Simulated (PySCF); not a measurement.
Problem. Write Cartesian coordinates for InChI=1S/C3H4F2Si/c4-2-1-3-6-5/h2,6H2 as optimised with PBE0-D3(BJ)/def2-SVP.

Solution. 
```
atom  x, y, z in Å
F1    -2.8504    1.0417   -0.1375
C2    -2.2051   -0.1421   -0.3638
C3    -0.7694   -0.0318   -0.1327
C4     0.4314    0.0382    0.0568
Si5    2.2318    0.1437    0.3392
F6     2.8752   -1.3232    0.0756
H7    -2.3867   -0.4575   -1.4063
H8    -2.6259   -0.9139    0.3044
H9     2.5062    0.5241    1.7484
H10    2.8433    1.0992   -0.6193
```

Any rigid rotation of these coordinates is as good. Atoms count from 1 in this order. The C–C distances run from 1.218 Å (C3≡C4, drawn triple) to 1.458 Å (C2–C3, drawn single), a spread of 0.240 Å. Si5 (fluorine-bound silicon) is tetrahedral (angles from 108.2° to 111.8°). The 6 heavy atoms lie in one plane (0.008 Å rms).

Bonds between heavy atoms (Å): F1–C2 1.367, C2–C3 1.458, C3≡C4 1.218, C4–Si5 1.825, Si5–F6 1.623.

The calculation used PBE0-D3(BJ)/def2-SVP geometry optimisation, gas phase in PySCF.

Point group: Cs (every atom within 0.08 Å of its image). Stationary, but not proved a minimum.

Run time: the PBE0-D3(BJ)/def2-SVP geometry optimisation behind this (10 atoms in its input) took 38 s on one thread of Arm Neoverse V1, with a peak memory of 0.43 GiB. The host was shared with other jobs.
